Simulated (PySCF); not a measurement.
Isomers of C3H11NOSi, from PBE0-D3(BJ)/def2-SVP geometry optimisation, gas phase in PySCF 2.14.0. One conformer each, no zero-point energy, no frequencies.

Task: Which is lower in electronic energy at this level?
A. `[CH3:1][N:2]([CH3:3])[Si@H:4]([CH3:5])[OH:6]` with C1–N2–Si4–C5 -20°, N2–Si4–O6–H 51°: A = 3617, B = 2325, C = 1573 MHz, dipole 2.06 D
B. `[CH3:1][O:2][SiH2:3][N:4]([CH3:5])[CH3:6]` with C1–O2–Si3–N4 -176°, O2–Si3–N4–C5 -84°: A = 5722, B = 1486, C = 1393 MHz, dipole 0.11 D

Result: A. That is `CN(C)[Si@H](C)O`, 21.4 kcal/mol below the other.

| SMILES | mapped SMILES | E (Eh) | relative (kcal/mol) | relative (kJ/mol) | dipole (D) |
| --- | --- | --- | --- | --- | --- |
| CN(C)[Si@H](C)O | [CH3:1][N:2]([CH3:3])[Si@H:4]([CH3:5])[OH:6] | -539.79589 | 0.0 | 0.0 | 2.06 |
| CO[SiH2]N(C)C | [CH3:1][O:2][SiH2:3][N:4]([CH3:5])[CH3:6] | -539.76181 | 21.4 | 89.5 | 0.11 |

As drawn, the lower has an O–H bond and an Si–C bond, which the higher lacks.

Run times: of two timed runs behind this (PBE0-D3(BJ)/def2-SVP geometry optimisation; inputs of 17 atoms), the shorter took 90 s of wall time and the longer 3.5 min, on one thread (processor not recorded).
